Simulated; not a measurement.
A set of 12 reactions (group exchange), with CCSD(T)/CBS values in kJ/mol:

```csv
reaction,ΔE
`C=NC(=N)[TeH]` + `FC[SiH3]` → `FC([SiH3])[TeH]` + `C=NC=N`,-0.9
`C[O][W]([F])([F])([F])([Cl])[O]C` + `C/C=C(/C)F` → `C[O][W]([F])([F])([F])([F])[O]C` + `C/C=C(\C)Cl`,-28.6
`[OH][Ge]([OH])([F])[SiH3]` + `CNCSC` → `CNCS[SiH3]` + `[CH3][Ge]([OH])([OH])[F]`,-98.0
`C[Si](N)(N)Cl` + SiH₄ → `C[Si](N)(N)[SiH3]` + HCl,131.9
`F[CH2][GaH][SiH3]` + `[SnH4]` → `F[CH2][GaH][SnH3]` + SiH₄,-46.9
`CC1(Br)CO1` + `N[SiH2][GeH2][NH2]` → `C[SiH](N)[GeH2][NH2]` + `BrC1CO1`,-25.5
`N[SiH]([GaH2])[TeH]` + `BC[SiH2]F` → `B[CH]([GaH2])[SiH2]F` + `N[SiH2][TeH]`,4.6
`N[SiH2]CS` + `BC(F)Cl` → `BC(F)(Cl)[SiH2]N` + CH₃SH,2.8
`CCCCCCCC(C)=O` + CH₄ → `CCCCC(C)=O` + `CCCC`,3.7
`C[Si]1(N)CO1` + `[AlH3]` → `N[Si]1([AlH2])CO1` + CH₄,-3.2
`C=[CH][Ge]([Cl])([Cl])[Cl]` + `[NH2][GaH][SiH3]` → `C=[CH][Ga]([NH2])[SiH3]` + `[Cl][GeH]([Cl])[Cl]`,7.2
`C[Se][BH][GeH3]` + CH₄ → `CB[Se]C` + GeH₄,7.4
```

Computed with an electronic-structure code on PBE0-D4/def2-TZVP structures; ΔE is electronic, products minus reactants. CBS: MP2 limit from def2 TZ/QZ plus the TZ coupled-cluster correction, frozen cores. This one scheme is used for every species. Double bonds are as drawn, so ΔE can hold a change between cis and trans. Functionals use def2-TZVPP. B3LYP here is the variant with VWN-RPA as its local correlation; programs differ in this. def2 core potentials past Kr. For Br, Ga, Ge, Se, Sn, Te, W outer-core shells are correlated without core-valence functions, which leaves a few kJ/mol of doubt a bond. Scalar relativity is left out up to krypton. One conformer a species, not always the lowest. Close contacts that the SMILES don't draw, and that count in the energies: Te···Ga 2.88 Å in `N[SiH]([GaH2])[TeH]`; Cl···B 2.15 Å in `BC(F)Cl`; Cl···B 2.10 Å in `BC(F)(Cl)[SiH2]N`.

Task: Give the mean, mean absolute and largest difference (level minus CCSD(T)/CBS, kJ/mol) for: PBE-D4, r2SCAN-D4, PBE0-D4, ωB97X-V, PBE, r2SCAN, PBE0, B3LYP, CCSD/def2-TZVPP, CCSD(T)/def2-TZVPP, SCS-MP2/def2-QZVPP, HF/CBS(def2), MP2/CBS(def2), CCSD/CBS(def2). (An estimate is asked.)

Result: Computed: 
```
             level  mean  mean absolute  largest
            PBE-D4   1.2            7.8     18.0
         r2SCAN-D4   1.3            3.9     10.1
           PBE0-D4   1.0            5.5     11.1
           ωB97X-V   0.6            3.5      8.3
               PBE   0.3            8.1    -17.8
            r2SCAN   1.0            4.1     10.1
              PBE0   0.3            5.9     10.7
             B3LYP  -0.5            4.5    -13.1
   CCSD/def2-TZVPP  -0.4            2.5     -7.8
CCSD(T)/def2-TZVPP   0.1            1.6      5.9
SCS-MP2/def2-QZVPP   0.0            4.1    -10.6
      HF/CBS(def2)  -1.4            9.1     21.9
     MP2/CBS(def2)   0.7            4.1      9.9
    CCSD/CBS(def2)  -0.5            1.6     -3.3
```

The largest T1 diagnostic in the set is 0.021, for `C[O][W]([F])([F])([F])([Cl])[O]C` (customary mark 0.02).

CCSD(T)/CBS is a level of theory with its own doubt, and the functionals carry their triple-zeta basis error, so these figures describe this set and don't rank the functionals.

Wall times of runs on species here (2 to 28 atoms): PBE-D4/def2-TZVPP single point (45 runs), 0.25 to 13 s each on 2 to 5 threads, plus one NVIDIA H100 GPU for 8 of the runs; r2SCAN-D4/def2-TZVPP single point (45 runs), 0.6 to 18 s each on 2 to 5 threads, plus one NVIDIA H100 GPU for 8 of the runs; CCSD(T)/def2-QZVPP single point (7 runs), 0.95 to 33 s each on 2 to 4 threads, plus one NVIDIA H100 GPU for one of the runs; MP2/def2-QZVPP single point (38 runs), 3.5 to 54 s each on 2 to 5 threads, plus one NVIDIA H100 GPU for 9 of the runs; PBE0-D4/def2-TZVP relaxation (45 runs), 0.65 s to 4.9 min each on 2 to 5 threads, plus one NVIDIA H100 GPU for 8 of the runs; PBE0-D4/def2-TZVP vibrational analysis (34 runs), 1.5 s to 5.7 min each on 2 to 5 threads, plus one NVIDIA H100 GPU for 2 of the runs. They ran on various AMD EPYC, Arm Neoverse and Intel Xeon processors (where recorded). Some hosts and some GPUs were shared, and the program was a development build.
